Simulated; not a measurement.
Computed with an electronic-structure code on PBE0-D4/def2-TZVP structures; ΔE is electronic, products minus reactants. CCSD(T)/CBS is the MP2 limit (def2-TZVPP, def2-QZVPP) plus CCSD(T) − MP2 in def2-TZVPP, frozen cores. This one scheme is used for every species. Functionals use def2-TZVPP. B3LYP here is the variant with VWN-RPA as its local correlation; programs differ in this. Triplets are unrestricted, without spin–orbit coupling. One conformer a species, not always the lowest.

Reaction (formal loss of a carbene): `C[SiH](F)SS` → `[CH2]` (triplet) + `F[SiH2]SS`

```json
{"level": "PBE-D4", "ΔE (kJ/mol)": "498.3", "difference from CCSD(T)/CBS": "7.0"}
{"level": "PBE0-D4", "ΔE (kJ/mol)": "490.3", "difference from CCSD(T)/CBS": "-1.0"}
{"level": "B3LYP-D4", "ΔE (kJ/mol)": "486.9", "difference from CCSD(T)/CBS": "-4.4"}
{"level": "CAM-B3LYP-D4", "ΔE (kJ/mol)": "490.9", "difference from CCSD(T)/CBS": "-0.4"}
{"level": "ωB97X-V", "ΔE (kJ/mol)": "502.1", "difference from CCSD(T)/CBS": "10.8"}
{"level": "r2SCAN", "ΔE (kJ/mol)": "470.5", "difference from CCSD(T)/CBS": "-20.8"}
{"level": "B3LYP", "ΔE (kJ/mol)": "474.2", "difference from CCSD(T)/CBS": "-17.1"}
{"level": "r2SCANh", "ΔE (kJ/mol)": "468.5", "difference from CCSD(T)/CBS": "-22.8"}
{"level": "RPA@PBE/def2-TZVPP", "ΔE (kJ/mol)": "467.2", "difference from CCSD(T)/CBS": "-24.1"}
{"level": "CCSD(T)/def2-TZVPP", "ΔE (kJ/mol)": "478.8", "difference from CCSD(T)/CBS": "-12.5"}
{"level": "CCSD(T)/CBS", "ΔE (kJ/mol)": "491.3", "difference from CCSD(T)/CBS": "0"}
```

Task: What do rigid-rotor, harmonic-oscillator terms from PBE0-D4/def2-TZVP frequencies (298.15 K, 1 bar) make of the CCSD(T)/CBS value? (An estimate is asked.)

Result: Computed: ΔZPE = -29.1 kJ/mol, ΔH = +467.1 kJ/mol, ΔS = 155 J/(mol·K), ΔG = +420.9 kJ/mol. Open shells count their whole term as degenerate.

Largest T1 diagnostic among the species: 0.012.

Leaving LDA and LC-ωPBE aside and taking each functional with its dispersion term where it has one, the values, not all of them listed here, spread over 33.8 kJ/mol, from r2SCAN0-D4 to ωB97X-V. LDA lies +72.4 kJ/mol from PBE without D4. In def2-TZVPP, CCSD(T) changes the Hartree–Fock value by +135.9 kJ/mol (the triples alone add +11.0 kJ/mol) and MP2 changes it by +149.4 kJ/mol.

CCSD(T)/CBS has its own doubt, a few kJ/mol and more with outer-core shells, so smaller differences from it don't rank the levels.

Wall-clock times of runs on species here (3 to 10 atoms): PBE-D4/def2-TZVPP single point (3 runs), 0.5 to 2.7 s each; PBE0-D4/def2-TZVPP single point (3 runs), 0.5 to 3.5 s each; B3LYP-D4/def2-TZVPP single point (3 runs), 0.66 to 5.5 s each; wB97X-V/def2-TZVPP single point (3 runs), 0.96 to 8 s each; PBE0-D4/def2-TZVP relaxation (3 runs), 2.4 to 32 s each; PBE0-D4/def2-TZVP vibrational analysis (3 runs), 1.9 s to 2.1 min each. They ran on 2 to 4 threads of various AMD EPYC and Intel Xeon processors. The hosts were shared, and the program was a development build.
